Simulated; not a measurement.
The numbers below are computed, except where a source is named.
Task: Neutral fermium, configuration [Rn] 5f12 7s2. Level of theory: scalar-relativistic Kohn-Sham, exchange-only LDA, spin-polarised, spherical densities, point nucleus; open shells are filled with parallel spins first (spin-orbit coupling, left out, can overturn this in heavy ions) (a radial shooting solver on a logarithmic mesh with Libxc functionals). Some entries of the table are withheld. Estimate them.

orbital  occ.  eigenvalue (eV)  <1/r> (bohr^-1)  <r> (bohr)
1s down     1        -142886.7            144.9     0.01197
1s up       1        -142886.7            144.9     0.01197
2s up       1        -27607.48            34.14     0.05023
2s down     1        -27607.46            34.14     0.05023
2p up       3        -22136.79            26.90     0.04812
2p down     3        -22136.77            26.90     0.04812
3s up       1        -7147.617            12.45      0.1300
3s down     1        -7147.335            12.45      0.1300
3p up       3        -5660.008            10.45      0.1364
3p down     3        -5659.711            10.45      0.1364
3d up       5        -4544.367            9.591      0.1247
3d down     5        -4544.123            9.591      0.1247
4s up       1        -1903.181            5.453      0.2792
4s down     1        -1902.970            5.452      0.2792
4p up       3        -1419.737            4.663      0.3050
4p down     3        -1419.540            4.663      0.3050
4d up       5        -995.0845            4.206      0.3151
4d down     5        -994.8656            4.206      0.3151
4f up       7        -565.2822            3.868      0.3048
4f down     7        -564.9803            3.868      0.3048
5s up       1        -436.5030            2.527      0.5658
5s down     1        -435.5882            2.529      0.5655
5p up       3        -281.1870            2.138      0.6433
5p down     3        -280.0556            2.140      0.6429
5d up       5        -135.7166            1.794      0.7436
5d down     5        -134.4324            1.796      0.7432
6s up       1         -59.5984            1.065       1.249
6s down     1         -58.4573            1.062       1.252
6p up       3              (1)              (2)       1.610
6p down     3              (3)              (4)       1.621
5f up       7          -4.3869            1.209       1.123
7s up       1          -3.4377           0.3229         (5)
7s down     1          -3.3435           0.3183         (6)
5f down     5          -3.1770            1.199       1.141

Result: 
(1) 6p up eigenvalue (eV): -24.2737
(2) 6p up <1/r> (bohr^-1): 0.8044
(3) 6p down eigenvalue (eV): -23.4669
(4) 6p down <1/r> (bohr^-1): 0.7982
(5) 7s up <r> (bohr): 3.875
(6) 7s down <r> (bohr): 3.929

Cost: the calculation behind this took 0.44 s of wall time on one thread (processor not recorded).
